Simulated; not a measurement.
Which isomer of CH7SeSi+ gives these data?

These gas-phase data were calculated for one isomer of CH7SeSi+ at PBE0-D3(BJ)/def2-SVP (harmonic, unscaled wavenumbers; equilibrium rotational constants with average atomic masses):

- rotational constants: 18.24, 1.94, 1.842 GHz
- all wavenumbers above 1500 cm⁻¹: 3168, 3093, 2415, 2400, 2303, 2270, 2256

Candidates:

(1) `C[SiH2][SeH2+]`, a singlet
(2) `C[SeH+][SiH3]`, a singlet
(3) `[SiH3]C[SeH2+]`, a singlet

Assign the data to one candidate and say why.

Candidate (3). 3 modes lie between 2000 and 2380 cm⁻¹, one for each Si–H bond, while (1) has 2. 2 modes lie between 2750 and 3290 cm⁻¹, one for each C–H bond, while (2) has 3.

The same quantities for all candidates:

```tsv
	rotational constants (GHz)	wavenumbers above 1500 cm⁻¹	E above the lowest, PBE0-D3(BJ)/def2-SVP (kcal/mol)
(1)	12.91, 2.149, 1.942	3189, 3159, 3058, 2443, 2427, 2312, 2288	0.0
(2)	9.073, 3.095, 2.463	3238, 3224, 3089, 2427, 2325, 2319, 2278	7.8
(3)	18.24, 1.94, 1.842	3168, 3093, 2415, 2400, 2303, 2270, 2256	27.3
```

Each candidate is one conformer. Programs: an electronic-structure code.

Time and hardware: 6 timed runs behind this (inputs of 10 atoms) took 12 to 98 s of wall time each (median 57 s), on 2 threads of Arm Neoverse V1. Launch command: `dft run input.yaml --threads 2 --pin off --max-ram 4350MiB --events-out events.jsonl --progress --plain --runs-dir runs`. The hosts were shared, so the times are rough. The program was a development build.
